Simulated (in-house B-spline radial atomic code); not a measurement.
**Ionising Rf³⁺ with different functionals**

Computed with a radial B-spline atomic code at the basis-set limit: scalar-relativistic (spin-free X2C) Hamiltonian, Fermi nucleus of rms radius 5.95324 fm, spin-polarised at highest spin, spherical fractional occupations for the functionals, the average over the highest-spin determinants for Hartree-Fock. The ionisation energy is the difference of two self-consistent energies, [Rn] 5f14 7s1 → [Rn] 5f14, without Breit or QED terms; ε is the level of the shell that loses the electron (its least bound occupied spin orbital). There is no spin-orbit coupling in this Hamiltonian.

```csv
method,rung,ΔSCF (eV),-ε(7s) (eV)
Hartree-Fock,Hartree-Fock,30.51,30.61
HF fractional,Hartree-Fock,30.51,30.61
LDA VWN5,LDA,32.43,28.69
LDA PW92,LDA,32.42,28.68
LDA exchange-only,LDA,31.48,27.80
PBE,GGA,?,?
PBEsol,GGA,32.04,28.36
BLYP,GGA,32.29,28.37
RPBE,GGA,31.96,28.13
PW91,GGA,32.19,28.40
BP86,GGA,32.10,28.50
AM05,GGA,32.00,28.36
OLYP,GGA,31.86,27.95
TPSS,meta-GGA,31.67,28.05
SCAN,meta-GGA,31.96,28.63
r2SCAN,meta-GGA,31.59,28.36
M06-L,meta-GGA,30.71,27.80
revTPSS,meta-GGA,31.60,28.06
PBE0,global hybrid,?,?
B3LYP,global hybrid,32.20,29.09
TPSSh,global hybrid,31.59,28.35
BHandHLYP,global hybrid,31.77,29.79
r2SCAN0,global hybrid,31.51,29.12
B97-1,global hybrid,31.56,28.58
HSE06,range-separated hybrid,31.85,28.72
wB97X,range-separated hybrid,31.28,31.00
CAM-B3LYP,range-separated hybrid,32.16,30.48
LC-wPBE,range-separated hybrid,31.70,31.49
```

Task: What does PBE0 give?

Result: ΔSCF 31.81 eV, and -ε(7s) = 29.02 eV.

Task: What does PBE give?

Result: ΔSCF 32.11 eV, and -ε(7s) = 28.30 eV.

Task: Among the functionals, which spreads more, the ΔSCF values or the orbital energies?

Result: The orbital energies: ΔSCF values span about 1.72 eV and the orbital energies 3.69 eV.

Task: How do they compare with the NIST value?

Result: NIST lists 31.87 eV ± 0.04 (tabulated theory, ground level to ground level). Errors run from -1.36 to +0.56 eV; OLYP is closest (-0.01 eV), though others lie within the uncertainty of it, and part of that can be cancellation, since the calculations leave out Breit-QED terms. Hartree-Fock also lacks correlation.

Cost: 28 timed runs behind this took 0.46 to 6.1 s of wall time each (median 0.81 s), on one thread (processor not recorded).
